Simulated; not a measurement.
Reactions of `C[SiH2][SiH](C)F`.

Calculated with an electronic-structure code (gas phase, PBE0-D4/def2-TZVP geometries, no zero-point term in ΔE). CCSD(T)/CBS adds triple-zeta CCSD(T) − MP2 to the extrapolated MP2 energy (def2 sets, frozen cores). This one scheme is used for every species. Double bonds are as drawn, so ΔE can hold a change between cis and trans. Functionals use def2-TZVPP. B3LYP here is the variant with VWN-RPA as its local correlation; programs differ in this. For As, Ge outer-core shells are correlated without core-valence functions, which leaves a few kJ/mol of doubt a bond. Scalar relativity is left out up to krypton. Each species was taken in one conformer, which may not be the lowest.

```json
{"reaction": "`C[SiH2][SiH](C)F` + `O[SiH2][SiH2]Cl` → `C[SiH](F)[SiH2]Cl` + `C[SiH2][SiH2]O`", "CCSD(T)/CBS(def2) (kJ/mol)": "2"}
{"reaction": "`C[SiH2][SiH](C)F` + `F/C=C/Cl` → `C[SiH](F)[SiH2]Cl` + `C/C=C\\F`", "CCSD(T)/CBS(def2) (kJ/mol)": "?"}
{"reaction": "`C[SiH2][SiH](C)F` + `O[SiH3]` → `C[SiH2]O[SiH3]` + `C[SiH2]F`", "CCSD(T)/CBS(def2) (kJ/mol)": "?"}
{"reaction": "`C[SiH2][SiH](C)F` + `[SH][GeH3]` → `C[S][GeH3]` + `C[SiH2][SiH2]F`", "CCSD(T)/CBS(def2) (kJ/mol)": "61"}
{"reaction": "`C[SiH2][SiH](C)F` + `OCC#CF` → `C[SiH2][SiH](O)F` + `CCC#CF`", "CCSD(T)/CBS(def2) (kJ/mol)": "-159"}
{"reaction": "`C[SiH2][SiH](C)F` + `O[AsH2]` → `C[SiH2][AsH]O` + `C[SiH2]F`", "CCSD(T)/CBS(def2) (kJ/mol)": "?"}
{"reaction": "`C[SiH2][SiH](C)F` + `OB(O)F` → `COB(O)F` + `C[SiH2][SiH2]F`", "CCSD(T)/CBS(def2) (kJ/mol)": "105"}
{"reaction": "`C[SiH2][SiH](C)F` + `N[SiH2]C(Cl)Cl` → `C[SiH2]C(Cl)Cl` + `C[SiH](F)[SiH2]N`", "CCSD(T)/CBS(def2) (kJ/mol)": "13"}
{"reaction": "`C[SiH2][SiH](C)F` → `F[SiH2]CC[SiH3]`", "CCSD(T)/CBS(def2) (kJ/mol)": "56"}
{"reaction": "`C[SiH2][SiH](C)F` + `[AlH2][SiH3]` → `C[SiH2][SiH2][AlH2]` + `C[SiH2]F`", "CCSD(T)/CBS(def2) (kJ/mol)": "-20"}
```

Task: Fill in the missing values. (An estimate is asked.)

Result: Computed: `C[SiH2][SiH](C)F` + `F/C=C/Cl` → `C[SiH](F)[SiH2]Cl` + `C/C=C\F`: -136.9 kJ/mol; `C[SiH2][SiH](C)F` + `O[SiH3]` → `C[SiH2]O[SiH3]` + `C[SiH2]F`: -123.3 kJ/mol; `C[SiH2][SiH](C)F` + `O[AsH2]` → `C[SiH2][AsH]O` + `C[SiH2]F`: -37.9 kJ/mol.

Largest T1 diagnostic: 0.012, for `C[SiH2][SiH2][AlH2]`.

Wall times of runs on species here (5 to 14 atoms): PBE0-D4/def2-TZVPP single point (25 runs), 1 to 6.5 s each on 2 to 4 threads; PBE0-D4/def2-TZVP relaxation (25 runs), 5.5 to 61 s each on 2 to 4 threads; PBE0-D4/def2-TZVP vibrational analysis (20 runs), 22 s to 6.1 min each on 2 to 4 threads; CCSD(T)/def2-TZVPP single point (25 runs), 1.9 s to 6.1 min each on 2 to 4 threads, plus one NVIDIA H100 GPU for 2 of the runs. They ran on various AMD EPYC, Arm Neoverse and Intel Xeon processors (where recorded). Some hosts and some GPUs were shared, and the program was a development build.
